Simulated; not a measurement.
`FC(F)(Br)I` + H₂ → `FC(F)I` + HBr at 400 K and 1 bar (hydrogenolysis of a C–Br bond).

Calculated with an electronic-structure code (gas phase, PBE0-D4/def2-TZVP geometries, no zero-point term in ΔE). CBS: MP2 limit from def2 TZ/QZ plus the TZ coupled-cluster correction, frozen cores. This one scheme is used for every species. def2 core potentials past Kr. For Br, I outer-core shells are correlated without core-valence functions, which leaves a few kJ/mol of doubt a bond. Scalar relativity is left out up to krypton.

```tsv
species	CCSD(T)/CBS energy (Eh)	H − E (kJ/mol)	S (J/(mol·K))
`FC(F)(Br)I`	-3108.36666	55.4	364.2
H₂	-1.17544	38.0	139.0
`FC(F)I`	-535.65810	78.6	320.5
HBr	-2573.91920	27.6	207.2
```

H − E and S are ideal-gas, rigid-rotor, harmonic terms from PBE0-D4/def2-TZVP. For small species the MP2-based limit differs from directly extrapolated CCSD(T) by up to some mEh (0.8 for H₂); such offsets cancel only in part. 1 Eh = 2625.50 kJ/mol, R = 8.31446 J/(mol·K).

Question: By hand: ΔE, ΔH, ΔS and ΔG.

Answer: ΔE = (-535.65810) + (-2573.91920) − (-3108.36666) − (-1.17544) = -0.03520 Eh = -92.4 kJ/mol. Δ(H − E) = 78.6 + 27.6 − 55.4 − 38.0 = 12.8, so ΔH = -79.6 kJ/mol. ΔS = 320.5 + 207.2 − 364.2 − 139.0 = 24.5 J/(mol·K). ΔG = -79.6 − 400 × (24.5)/1000 = -89.4 kJ/mol.

Question: By hand: the equilibrium constant, and the temperature at which ΔG would vanish if ΔH and ΔS stayed fixed.

Answer: log₁₀ K = −ΔG/(RT ln 10) = 11.7. ΔH and −TΔS have one sign here, so there is no such temperature.

ΔH outweighs TΔS. A doubt of 5 kJ/mol in ΔE shifts log₁₀ K by 0.7 here. These are equilibria of isolated gas molecules and say nothing of rates. Largest T1 diagnostic: 0.011 (customary marks: 0.02 for closed shells, 0.045 for open ones).

Wall times of runs on species here (2 to 5 atoms): PBE0-D4/def2-TZVP relaxation (4 runs), 0.15 to 23 s each; PBE0-D4/def2-TZVP vibrational analysis (4 runs), 0.15 to 55 s each. They ran on 2 to 4 threads of AMD EPYC 7R13 (where recorded). Some hosts were shared, and the program was a development build.
